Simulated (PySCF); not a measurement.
Results of a calculation; reference values are marked as such.
For a regular octahedral d2 complex 10Dq is 22903 cm⁻¹, Racah B 873 cm⁻¹ and C 3312 cm⁻¹.

Question: Which are the lowest 8 multiplets of ligand-field theory, and at what energies?

Answer: 
| state | E / cm⁻¹ | E/B | CASSCF root / cm⁻¹ |
| --- | --- | --- | --- |
| 3T1g | 0 | 0.0 | 0 |
| 1T2g | 12322 | 14.1 | 12517 |
| 1Eg | 12527 | 14.3 | 12768 |
| 3T2g | 21151 | 24.2 | 21238 |
| 1A1g | 27052 | 31.0 | 27824 |
| 3T1g | 32494 | 37.2 | 32616 |
| 1T2g | 35167 | 40.3 | 34810 |
| 1T1g | 38251 | 43.8 | 38113 |

Δ/B = 26.2 on the Tanabe–Sugano diagram. The parameters were fitted to the CASSCF roots of [V(CN)6]3-, shown in the last column; over these levels the model misses the roots by 328 cm⁻¹ rms. CASSCF lacks dynamic correlation, so its B and C lie well above those fitted to measured bands.

The run behind this (13 atoms in its input) took 29 s of wall time on one thread of Arm Neoverse V2, with a peak memory of 0.86 GiB. The host was shared with other jobs, which can slow a run.
